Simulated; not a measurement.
Results of a calculation; reference values are marked as such.
All-electron atom: Am V in [Rn] 5f5. Level of theory: scalar-relativistic Kohn-Sham, SOGGA, spin-polarised, spherical densities, point nucleus; open shells are filled with parallel spins first (spin-orbit coupling, left out, can overturn this in heavy ions) (a radial shooting solver on a logarithmic mesh with Libxc functionals).

Normalised radial functions P(r) = r R(r), r in bohr:

r,6s up,6p up,5f up
0.001467,0.0965,0.0048,0.0000
0.001694,0.1039,0.0061,0.0000
0.001956,0.1114,0.0076,0.0000
0.002259,0.1188,0.0096,0.0000
0.00263,0.1261,0.0121,0.0000
0.003038,0.1323,0.0151,0.0000
0.003508,0.1374,0.0188,0.0000
0.004052,0.1409,0.0234,0.0000
0.004717,0.1422,0.0294,0.0000
0.005447,0.1406,0.0363,0.0000
0.006291,0.1353,0.0445,0.0000
0.007265,0.1257,0.0544,0.0001
0.008458,0.1100,0.0667,0.0001
0.009768,0.0891,0.0802,0.0001
0.01128,0.0618,0.0953,0.0003
0.01303,0.0283,0.1119,0.0004
0.01505,-0.0111,0.1294,0.0007
0.01752,-0.0574,0.1478,0.0012
0.02023,-0.1032,0.1635,0.0020
0.02336,-0.1469,0.1755,0.0032
0.02698,-0.1835,0.1811,0.0052
0.03141,-0.2075,0.1766,0.0085
0.03628,-0.2095,0.1592,0.0135
0.04189,-0.1852,0.1261,0.0211
0.04838,-0.1314,0.0760,0.0323
0.05632,-0.0440,0.0060,0.0498
0.06505,0.0594,-0.0711,0.0735
0.07512,0.1664,-0.1490,0.1059
0.08676,0.2540,-0.2132,0.1486
0.101,0.2966,-0.2476,0.2055
0.1166,0.2666,-0.2320,0.2698
0.1347,0.1599,-0.1610,0.3406
0.1556,-0.0093,-0.0393,0.4108
0.1811,-0.2110,0.1197,0.4728
0.2092,-0.3616,0.2590,0.5057
0.2416,-0.4106,0.3406,0.4985
0.279,-0.3205,0.3266,0.4386
0.3222,-0.0992,0.2032,0.3190
0.3751,0.2095,-0.0206,0.1302
0.4332,0.4694,-0.2604,-0.0947
0.5003,0.5934,-0.4482,-0.3419
0.5777,0.5168,-0.5127,-0.5821
0.6726,0.2218,-0.4056,-0.7947
0.7768,-0.1842,-0.1520,-0.9313
0.8971,-0.5967,0.1882,-0.9921
1.036,-0.9064,0.5301,-0.9782
1.206,-1.0503,0.8056,-0.8963
1.393,-1.0087,0.9342,-0.7745
1.609,-0.8397,0.9241,-0.6301
1.858,-0.6122,0.8018,-0.4814
2.163,-0.3793,0.6040,-0.3361
2.498,-0.2085,0.4067,-0.2209
2.885,-0.0986,0.2412,-0.1335
3.331,-0.0395,0.1247,-0.0731
3.878,-0.0122,0.0522,-0.0340
4.479,-0.0032,0.0189,-0.0142
5.173,-0.0007,0.0056,-0.0050

6s up: eigenvalue -93.504 eV, 5 radial nodes at r = 0.0145, 0.0600, 0.154, 0.339, 0.730 bohr, <r> = 1.34 bohr, 90 % of the charge inside 1.90 bohr. 6p up: eigenvalue -62.955 eV, 4 radial nodes at r = 0.0570, 0.162, 0.370, 0.830 bohr, <r> = 1.62 bohr, 90 % of the charge inside 2.31 bohr. 5f up: eigenvalue -45.882 eV, 1 radial node at r = 0.409 bohr, <r> = 1.18 bohr, 90 % of the charge inside 1.84 bohr.

Time and hardware: the calculation behind this took 0.49 s of wall time on one thread (processor not recorded).
